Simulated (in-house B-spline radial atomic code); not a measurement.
Spin-orbit splittings of orbital energies (j = l + 1/2 less j = l - 1/2) and ratios of mean radii (lower j over upper j) along the 22-electron series, configuration [Ar] 3d4. Computed with a radial B-spline atomic code at the basis-set limit: Dirac-Hartree-Fock, average of the configuration, finite nuclei.

```json
{"ion": "Pb60+", "Z": "82", "splitting of 3p (eV)": "557.03", "radius ratio of 3p": "0.91944", "splitting of 2p (eV)": "2219.34", "radius ratio of 2p": "0.86261", "splitting of 3d (eV)": "122.14", "radius ratio of 3d": "0.97221"}
{"ion": "Bi61+", "Z": "83", "splitting of 3p (eV)": "?", "radius ratio of 3p": "?", "splitting of 2p (eV)": "?", "radius ratio of 2p": "?", "splitting of 3d (eV)": "?", "radius ratio of 3d": "?"}
{"ion": "Po62+", "Z": "84", "splitting of 3p (eV)": "627.98", "radius ratio of 3p": "0.91476", "splitting of 2p (eV)": "2489.67", "radius ratio of 2p": "0.85479", "splitting of 3d (eV)": "136.7", "radius ratio of 3d": "0.97072"}
{"ion": "At63+", "Z": "85", "splitting of 3p (eV)": "666.25", "radius ratio of 3p": "0.91234", "splitting of 2p (eV)": "2635.14", "radius ratio of 2p": "0.85075", "splitting of 3d (eV)": "144.45", "radius ratio of 3d": "0.96996"}
{"ion": "Rn64+", "Z": "86", "splitting of 3p (eV)": "706.48", "radius ratio of 3p": "0.90987", "splitting of 2p (eV)": "2787.85", "radius ratio of 2p": "0.84665", "splitting of 3d (eV)": "152.54", "radius ratio of 3d": "0.9692"}
{"ion": "Fr65+", "Z": "87", "splitting of 3p (eV)": "748.8", "radius ratio of 3p": "0.90734", "splitting of 2p (eV)": "2948.22", "radius ratio of 2p": "0.84245", "splitting of 3d (eV)": "160.97", "radius ratio of 3d": "0.96842"}
{"ion": "Ra66+", "Z": "88", "splitting of 3p (eV)": "?", "radius ratio of 3p": "?", "splitting of 2p (eV)": "?", "radius ratio of 2p": "?", "splitting of 3d (eV)": "?", "radius ratio of 3d": "?"}
{"ion": "Ac67+", "Z": "89", "splitting of 3p (eV)": "840.07", "radius ratio of 3p": "0.90211", "splitting of 2p (eV)": "3293.32", "radius ratio of 2p": "0.83381", "splitting of 3d (eV)": "178.89", "radius ratio of 3d": "0.96682"}
{"ion": "Th68+", "Z": "90", "splitting of 3p (eV)": "?", "radius ratio of 3p": "?", "splitting of 2p (eV)": "?", "radius ratio of 2p": "?", "splitting of 3d (eV)": "?", "radius ratio of 3d": "?"}
{"ion": "Pa69+", "Z": "91", "splitting of 3p (eV)": "940.88", "radius ratio of 3p": "0.89665", "splitting of 2p (eV)": "3673.46", "radius ratio of 2p": "0.82481", "splitting of 3d (eV)": "198.3", "radius ratio of 3d": "0.96519"}
```

Problem. Fill in the row of Bi61+.

Solution. splitting of 3p (eV): 591.6; radius ratio of 3p: 0.91713; splitting of 2p (eV): 2351.18; radius ratio of 2p: 0.85873; splitting of 3d (eV): 129.27; radius ratio of 3d: 0.97147.

Problem. Fill in the row of Ra66+.

Solution. splitting of 3p (eV): 793.29; radius ratio of 3p: 0.90476; splitting of 2p (eV): 3116.57; radius ratio of 2p: 0.83818; splitting of 3d (eV): 169.75; radius ratio of 3d: 0.96763.

Problem. Fill in the row of Th68+.

Solution. splitting of 3p (eV): 889.21; radius ratio of 3p: 0.89941; splitting of 2p (eV): 3478.74; radius ratio of 2p: 0.82936; splitting of 3d (eV): 188.4; radius ratio of 3d: 0.96601.

Problem. With what power of Z does the column «splitting of 3d (eV)» change over this range?

Solution. A fit of the logarithm of its size against log Z from Z = 82 to 91 has slope 4.65. An unscreened hydrogenic electron would give 4 at low Z; screening and relativity both raise the apparent power.

Cost: 10 timed runs behind this took 0.42 to 0.62 s of wall time each (median 0.5 s), on one thread (processor not recorded).
